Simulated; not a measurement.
All-electron atom: Am+ in [Rn] 5f7 7s1 (the NIST ground configuration).

Method: Dirac Kohn-Sham, BLYP, spin-unpolarised, spherical densities, finite nucleus; open shells fill j = l - 1/2 first; Fermi nuclear charge, rms radius 5.9048 fm; computed with a radial shooting solver on a logarithmic mesh with Libxc functionals.

Energy parts (eV):
part                       energy
total                  -829873.33
kinetic                1033019.18
electron-nucleus      -2156777.24
Hartree                 307746.14
exchange-correlation    -13861.41

Orbitals (lengths in bohr, moments of r in powers of bohr; <r^-3> diverges for s and p1/2; r(90%) holds 90 % of the orbital's charge):
orbital  occ.  eigenvalue (eV)  r(90%)      <r^2>  <r^-3>
1s1/2       2        -125092.5  0.0242  0.0002391       -
2s1/2       2        -23656.02  0.0853   0.003502       -
2p1/2       2        -22866.42  0.0737   0.002391       -
2p3/2       4        -18371.24  0.0878   0.003552   39740
3s1/2       2        -6035.950   0.207    0.02267       -
3p1/2       2        -5669.424   0.199    0.02027       -
3p3/2       4        -4625.013   0.226    0.02635    9996
3d3/2       4        -4039.728   0.201    0.01969    1785
3d5/2       6        -3831.641   0.209    0.02130    1347
4s1/2       2        -1569.154   0.435     0.1044       -
4p1/2       2        -1401.007   0.437     0.1036       -
4p3/2       4        -1124.297   0.489     0.1304    2684
4d3/2       4        -855.5512   0.495     0.1287   453.0
4d5/2       6        -805.1927   0.510     0.1370   332.3
4f5/2       6        -451.4055   0.512     0.1282   83.71
4f7/2       8        -437.9217   0.519     0.1322   78.01
5s1/2       2        -356.1362   0.885     0.4397       -
5p1/2       2        -289.0001   0.924     0.4738       -
5p3/2       4        -220.9230    1.04     0.5972   657.1
5d3/2       4        -122.1981    1.18     0.7449   92.87
5d5/2       6        -112.0748    1.22     0.7977   66.98
6s1/2       2         -56.3086    1.98      2.166       -
6p1/2       2         -36.9008    2.26      2.743       -
6p3/2       4         -26.3569    2.66      3.762   95.19
7s1/2       1          -9.0446    5.39      15.60       -
5f5/2       6          -8.8376    2.21      2.272   7.567
5f7/2       1          -7.6946    2.33      2.507   6.742

The highest occupied level is 5f7/2 at -7.695 eV. Summed over all electrons, <r^2> = 73.11 bohr^2, which gives a Langevin (diamagnetic) susceptibility term of -57.9 x 10^-6 cm^3/mol. For comparison, the ionisation energy in NIST's Atomic Spectra Database is 11.7 eV (semi-empirical). In exact Kohn-Sham theory the highest level is minus the ionisation energy, but local and semilocal functionals leave it too shallow, through self-interaction and a potential that decays too fast; potentials with the right tail come closer.

Beside tabulated values, note that spin-unpolarised runs miss the spin-polarisation part of the exchange energy of open shells.

Run time: the run behind this took 0.2 s (wall time) on one thread (processor not recorded).
